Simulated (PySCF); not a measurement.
## Calculated NMR data

[PySCF 2.14.0 with density-fitted response routines: GFN2-xTB geometry; σ from GIAO-PBE0/pcSseg-1; non-relativistic; a single conformation; equivalent nuclei averaged; in vacuum]

Referencing at the same level of theory: TMS for 1H and 13C. Splittings of carbon signals by F and P are missing where no couplings were computed. Where no couplings were computed, multiplicities follow the n + 1 count of equivalent neighbours, and m marks all less simple cases (inequivalent or close neighbours, rings, F or P nearby). Shifts are as computed. Against solution values, carbons near 30 ppm lie about +3 ppm off and those near 130 ppm about +5 ppm. Of 1211 compounds with measured shifts, 218 miss one by over three times the rms of a fit or turn the order of signals round; such compounds aren't used in these exercises.

**1.** SMILES C[Si](C)(C)/C=P\C(F)(F)F, C$_{5}$H$_{10}$F$_{3}$PSi. 1H NMR (500 MHz, computed): δ 10.41 (m, 1H), 0.30 (s, 9H). 13C{1H} NMR (computed): δ 221.6, 139.5, 1.4.

**2.** `c1ccp(C2CC2)c1`, C$_{7}$H$_{9}$P. 1H NMR (500 MHz, computed): δ 7.22 (m, 2H), 7.15 (m, 2H), 0.77 (m, 2H), 0.60 (m, 2H), 0.22 (m, 1H). 13C{1H} NMR (computed): δ 147.8 (CH), 144.1 (CH), 11.6 (CH), 5.7 (CH2).

Of two timed runs behind this (PBE0/pcSseg-1 NMR shielding; inputs of 17 to 20 atoms), the shorter took 28 s of wall time and the longer 51 s, on one thread of Arm Neoverse V1 or Arm Neoverse V2. The hosts were shared with other jobs, which can slow a run.
